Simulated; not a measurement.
Species: neutral lithium. Configuration: 2s1 3d2 (not the ground configuration).

Calculated with a radial shooting solver on a logarithmic mesh with Libxc functionals: non-relativistic Kohn-Sham, LDA (Slater exchange, Perdew-Wang correlation), spin-polarised, spherical densities, point nucleus; open shells are filled with parallel spins first.

Energy parts (hartree):
part                    energy
total                 -1.49398
kinetic                1.47015
electron-nucleus      -3.47415
Hartree                0.97384
exchange-correlation  -0.46382

Orbitals (lengths in bohr, moments of r in powers of bohr; <r^-3> diverges for s and p1/2):
| orbital | occ. | eigenvalue (hartree) | <r^2> | <r^-3> |
|---|---|---|---|---|
| 2s up | 1 | -0.57236 | 5.089 | - |
| 3d up | 2 | -0.04722 | 37.07 | 0.02418 |

The highest occupied level is 3d up at -1.285 eV. Spin moment in Bohr magnetons: 3. Summed over all electrons, <r^2> = 79.24 bohr^2, which gives a Langevin (diamagnetic) susceptibility term of -62.8 x 10^-6 cm^3/mol. Virial ratio -V/T = 2.01621.

Cost: the run behind this needed 0.04 s of wall time on one thread (processor not recorded).
